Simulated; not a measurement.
Ideal-gas functions of CH₅InN₂ (`N=[C](N)[InH2]`) at 800 K and 1 bar, from a frequency run at PBE0-D4/def2-TZVP.

Molar mass 159.88 g/mol, point group C1 (symmetry number 1), electronic degeneracy 1, moments of inertia 50.161, 233.088, 282.94 u Å². Harmonic wavenumbers (cm⁻¹, unscaled): 103, 156, 276, 288, 358, 378, 517, 576, 593, 619, 839, 1122, 1139, 1343, 1616, 1656, 1795, 1820, 3540, 3557, 3726.

Use S(trans) = R[1.5 ln M + 2.5 ln T − 1.1517]; rotational temperatures θ = 24.2544 K / I; S(rot) = R[ln(√π/σ · √(T³/θAθBθC)) + 1.5]; for each mode x = 1.438777 ν̃/T, S = R[x/(eˣ − 1) − ln(1 − e⁻ˣ)] and H = RT x/(eˣ − 1); 1 cm⁻¹ = 0.0119627 kJ/mol; R = 8.31446 J/(mol·K).

Task: By hand: the entropy, in J/(mol·K).

Result: Translation 192.7. Rotation: θ = 0.4835, 0.1041, 0.0857 K, giving 123.2. Vibration, mode by mode: 22.35, 18.91, 14.22, 13.88, 12.12, 11.68, 9.21, 8.38, 8.16, 7.84, 5.64, 3.76, 3.67, 2.75, 1.87, 1.76, 1.44, 1.39, 0.11, 0.10, 0.08, in all 149.3. Electronic 0.0. Sum 465.2 J/(mol·K).

Task: By hand: H − E and G − E in kJ/mol, counted from the electronic energy.

Result: Zero-point energy ½ × 26017 × 0.0119627 = 155.6; thermal vibration 59.2; translation, rotation and pV give 4 RT = 26.6. H − E = 241.4 kJ/mol, and G − E = 241.4 − 800 × 465.2/1000 = -130.8 kJ/mol.

Vibration gives 32 % of the entropy, 22.3 J/(mol·K) of it from the mode under 150 cm⁻¹: soft modes count most, and the harmonic formula is weakest for them. The sum counts one conformer and one mirror image; others add a mixing term.

Wall times of runs on this molecule (9 atoms): PBE0-D4/def2-TZVP relaxation, 97 s; PBE0-D4/def2-TZVP vibrational analysis, 3 min. They ran on 2 threads of Arm Neoverse V1. The hosts were shared, and the program was a development build.
